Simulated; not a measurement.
Reaction (substitution at a C–Sn bond): `[CH3][SnH2][GaH2]` + `CBN` → `CBNC` + `[GaH2][SnH3]`

Gas-phase electronic energies from the program, PBE0-D4/def2-TZVP geometries. CBS: MP2 limit from def2 TZ/QZ plus the TZ coupled-cluster correction, frozen cores. DFT in def2-TZVPP. Elements past krypton have def2 core potentials. For Ga, Sn outer-core shells are correlated without core-valence functions, which leaves a few kJ/mol of doubt a bond. Scalar relativity is left out up to krypton. Each species was taken in one conformer, which may not be the lowest.

(1) Is it downhill or uphill in electronic energy at CCSD(T)/CBS, and by how much? (Estimate.)

(2) What do these levels give: r2SCAN-D4, ωB97X-V, B2PLYP, r2SCAN0, BHLYP, HF/CBS(def2)? (Best estimate.)

Largest T1 diagnostic among the species: 0.014.

Results:

(1) The program gave: Uphill: ΔE = +59.5 kJ/mol.

(2) The program gave: r2SCAN-D4 52.9, ωB97X-V 49.0, B2PLYP 53.5, r2SCAN0 51.9, BHLYP 48.1, HF/CBS(def2) 45.1 kJ/mol.

Leaving LDA and LC-ωPBE aside and taking each functional with its dispersion term where it has one, the values, not all of them listed here, spread over 6.9 kJ/mol, from B97M-V to PBE-QIDH. LDA lies −9.4 kJ/mol from PBE without D4. At CCSD(T), def2-SVP lies −25.7 kJ/mol from the extrapolated value and def2-TZVPP −5.1 kJ/mol.

Wall times of runs on species here (7 to 12 atoms): PBE0-D4/def2-TZVPP single point (4 runs), 1.8 to 6 s each; PBE0-D4/def2-TZVP vibrational analysis (4 runs), 65 s to 4.2 min each. They ran on 2 threads of Arm Neoverse V1 or Arm Neoverse V2 (where recorded). Some hosts were shared with other jobs. The program was a development build.
